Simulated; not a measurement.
Reaction (formal exchange of groups at a Ga–S bond): `O=C[S][GaH2]` + `C[SiH](N)S` → `N[SiH](S)[GaH2]` + `CSC=O`

Computed with an electronic-structure code on PBE0-D4/def2-TZVP structures; ΔE is electronic, products minus reactants. CCSD(T)/CBS adds triple-zeta CCSD(T) − MP2 to the extrapolated MP2 energy (def2 sets, frozen cores). For Ga outer-core shells are correlated without core-valence functions, which leaves a few kJ/mol of doubt a bond. Scalar relativity is left out up to krypton. Each species was taken in one conformer, which may not be the lowest. Close contacts that the SMILES don't draw, and that count in the energies: Ga···S 2.70 Å in `N[SiH](S)[GaH2]`.

`O=C[S][GaH2]`:

Z-matrix (Å, degrees):
```
C
S 1 1.790
O 1 1.191 2 122.8
H 1 1.106 2 114.0 3 -180.0
Ga 2 2.210 1 100.0 3 -180.0
H 5 1.561 2 115.3 1 0.0
H 5 1.554 2 116.2 1 -180.0
```

`C[SiH](N)S`:

```xyz
11

C     0.085   -1.489   -0.068
Si   -0.107    0.327    0.286
N    -0.668    1.081   -1.142
S     1.737    1.317    0.758
H     0.474   -2.008    0.812
H    -0.877   -1.942   -0.326
H     0.781   -1.651   -0.894
H    -0.965    0.498    1.496
H    -1.243    0.587   -1.803
H    -0.787    2.078   -1.203
H     1.570    1.202    2.085
```

`N[SiH](S)[GaH2]`:

Cartesian coordinates in Å:
```
N 0.187 -1.323 -1.407
Si 0.436 0.187 -0.661
S 1.194 0.123 1.485
Ga -1.066 1.366 0.704
H -0.655 -1.851 -1.254
H 0.945 -1.895 -1.744
H 1.596 0.842 -1.314
H 0.381 -0.887 1.840
H -0.843 2.899 0.909
H -2.175 0.538 1.440
```

`CSC=O`:

Z-matrix (Å, degrees):
```
C
S 1 1.795
H 1 1.089 2 110.1
H 1 1.089 2 106.9 3 -119.6
H 1 1.089 2 110.1 3 120.9
C 2 1.751 1 99.5 3 -60.3
O 6 1.199 2 125.6 1 0.0
H 6 1.106 2 111.0 1 -180.0
```

```tsv
species	MP2/CBS(def2) energy (Eh)
`O=C[S][GaH2]`	-2436.68963
`C[SiH](N)S`	-783.81861
`N[SiH](S)[GaH2]`	-2669.07557
`CSC=O`	-551.38459
```

Q: Work out ΔE.

A: ΔE = (-2669.07557) + (-551.38459) − (-2436.68963) − (-783.81861) = 0.04808 Eh = +126.2 kJ/mol. CCSD(T)/CBS gives +121.4 kJ/mol.

Largest T1 diagnostic among the species: 0.016.

In def2-TZVPP, CCSD(T) changes the Hartree–Fock value by −28.8 kJ/mol (the triples alone add −5.4 kJ/mol) and MP2 changes it by −23.9 kJ/mol. From PBE to PBE0 (25 % exact exchange), in def2-TZVPP and without D4, ΔE moves by +10.8 kJ/mol.

Wall-clock times of runs on species here (7 to 11 atoms): PBE0-D4/def2-TZVPP single point (4 runs), 2.1 to 7 s each on 2 to 4 threads; PBE0-D4/def2-TZVP relaxation (4 runs), 23 s to 2 min each on 2 to 4 threads, plus one NVIDIA H100 GPU for one of the runs; CCSD(T)/def2-TZVPP single point (4 runs), 21 s to 1.7 min each on 2 to 4 threads, plus one NVIDIA H100 GPU for one of the runs; PBE0-D4/def2-TZVP vibrational analysis (3 runs), 93 s to 2.3 min each on 2 threads, plus one NVIDIA H100 GPU for one of the runs. They ran on various AMD EPYC and Arm Neoverse processors. The hosts and some GPUs were shared, and the program was a development build.
